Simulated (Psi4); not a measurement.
Here is a job for Psi4.
```
memory 2 GB

molecule {
0 2
C    -0.00592064    0.06255727    0.04919876
C     0.05276925    0.74146840    1.29776337
C    -0.04143606   -0.73565075    1.32173897
C     0.71684363    0.01914460   -1.25871358
C    -0.78709602    0.06699964   -1.21998696
H     0.71989492    1.44391333    1.74538562
H    -0.98300469   -1.19090749    1.60534724
H     0.81949464   -1.32985821    1.61492175
H     1.19255360   -0.91053662   -1.53692256
H     1.25302117    0.90112219   -1.57731201
H    -1.33584518   -0.82610055   -1.48128458
H    -1.27707539    0.98525249   -1.51013864
}

set {
  basis sto-3g
  reference uks
}

energy('tpss')
print_variables()
```

Question: What nuclear repulsion energy does TPSS/STO-3G (Psi4) give?

Answer: 162.1801 Eh

Question: Give the <S^2> at the level TPSS/STO-3G.

Answer: 0.754

Question: What is the computed total energy (TPSS/STO-3G)?

Answer: -192.304587 Ha

Question: What is the computed dipole moment (TPSS/STO-3G)?

Answer: 0.43 D

Question: Estimate the number of basis functions that TPSS/STO-3G returns for this input.

Answer: 32

These values belong to the state on which the SCF converged, which isn't shown to be the lowest.
